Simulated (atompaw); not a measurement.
Scattering properties, PAW (atompaw) potential for Zn

Zn (Z = 30), PAW, made with atompaw 4.2.0.5 (PBE, scalar-relativistic). Core [Ar], reference 3d10 4s1.5 4p0 (charge +0.5). Waves: 4s (bound): rc 1.75 bohr; 4s channel at 0.1 Ry: rc 1.75 bohr; 4p (bound, empty): rc 2.45 bohr; 4p channel at 0.05 Ry: rc 2.45 bohr; 3d (bound): rc 1.50 bohr; 3d channel at -0.8 Ry: rc 1.50 bohr. Local part: ultrasoft scheme with l = 3 at -0.5 Ry, radius 2.30 bohr. Core correction: smooth core density matched at 2.10 bohr. Augmentation charge: besselshape compensation charge, radius 2.30 bohr; PAW radius 2.45 bohr; waves and projectors: custom rrkj gramschmidtortho.

The phase is arctan(r·u′/u) with u = r·R(r), unwrapped; energies in Ry, scanned from -3 to 5 Ry. A pole is an energy at which the radial function vanishes at the test radius. The pseudo phase is shifted by a multiple of π to meet the all-electron one at the reference energy, and phase errors are pseudo minus all-electron; the curves can meet again beyond the range given. Levels narrower than the energy grid can be missing from the lists of poles.

| channel | radius (bohr) | reference energy (Ry) | poles, all-electron | poles, pseudo | unbroken range about the reference energy with phases within 0.05 rad | phase error 1 Ry above the reference energy (rad) |
| --- | --- | --- | --- | --- | --- | --- |
| s | 2.47 | -0.72 | 0.90 | 0.90 | below 4.0 | +0.000 |
| p | 2.47 | -0.31 | 2.03 | 2.02 | below 4.3 | -0.000 |
| d | 2.47 | -1.08 | -1.00, 4.08 | -1.00, 4.26 | the whole range | +0.000 |

Phases in the d channel:

| E (Ry) | all-electron | pseudo |
| --- | --- | --- |
| -3.00 | 1.336 | 1.336 |
| -2.52 | 1.312 | 1.312 |
| -2.04 | 1.277 | 1.277 |
| -1.56 | 1.200 | 1.200 |
| -1.08 | -1.213 | -1.213 |
| -0.60 | -1.849 | -1.849 |
| -0.12 | -1.961 | -1.961 |
| 0.36 | -2.109 | -2.107 |
| 0.84 | -2.406 | -2.399 |
| 1.32 | -3.130 | -3.098 |
| 1.80 | -3.981 | -3.947 |
| 2.28 | -4.353 | -4.331 |
| 2.76 | -4.519 | -4.502 |
| 3.24 | -4.612 | -4.597 |
| 3.72 | -4.675 | -4.660 |
| 4.20 | -4.723 | -4.707 |
| 4.68 | -4.766 | -4.748 |

Timing: the atompaw run behind this needed 2.6 s (wall time) on one thread (processor not recorded).
